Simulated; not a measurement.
GeC₅, relaxed as a singlet with RKS PBE-D4/def2-SVP, starting from the GFN2-xTB geometry. Force threshold 0.02 eV/Å.

The restricted singlet is unstable towards broken spin symmetry in Hartree–Fock (as tested in another run); at PBE-D4/def2-SVP this wasn't settled. Another isomer (singlet) lies 1.81 eV lower at PBE0-D4/def2-TZVP; other spin states weren't run for this one.

Start:

```tsv
atom	x (Å)	y (Å)	z (Å)
Ge1	0.491	-1.753	0.586
C2	-0.913	-0.534	-0.158
C3	0.751	-0.087	-0.419
C4	0.380	1.417	0.010
C5	-0.523	0.621	-0.840
C6	-0.185	0.336	0.821
```

| step | energy (eV) | largest force component (eV/Å) | SCF passes |
| --- | --- | --- | --- |
| 1 | -61667.0425 | 2.167 | 22 |
| 2 | -61667.1761 | 0.921 | 24 |
| 3 | -61667.2681 | 0.418 | 22 |
| 4 (rejected) | -61667.2591 | 1.002 | 30 |
| 5 | -61667.3170 | 0.239 | 31 |
| 6 | -61667.3194 | 1.037 | 31 |
| 7 | -61667.3463 | 0.528 | 24 |
| 8 | -61667.3465 | 0.529 | 27 |
| 9 | -61667.3508 | 0.665 | 24 |
| 10 | -61667.3635 | 0.101 | 24 |
| 11 | -61667.3650 | 0.114 | 24 |
| 12 | -61667.3662 | 0.022 | 25 |
| 13 | -61667.3662 | 0.005 | 27 |

Force components are those of the run's own axes.

End:

```xyz
6

Ge    0.534   -1.688    0.585
C    -1.139   -0.503   -0.135
C     0.895    0.001   -0.430
C     0.417    1.383    0.022
C    -0.474    0.517   -0.844
C    -0.233    0.290    0.802
```

Bonds lost: C2–C3 (atoms count from 1).

No frequencies were taken in this run, so the end may be a saddle point.

Hardware: 4 threads of Arm Neoverse V1 on a shared host. Wall time 10 s.
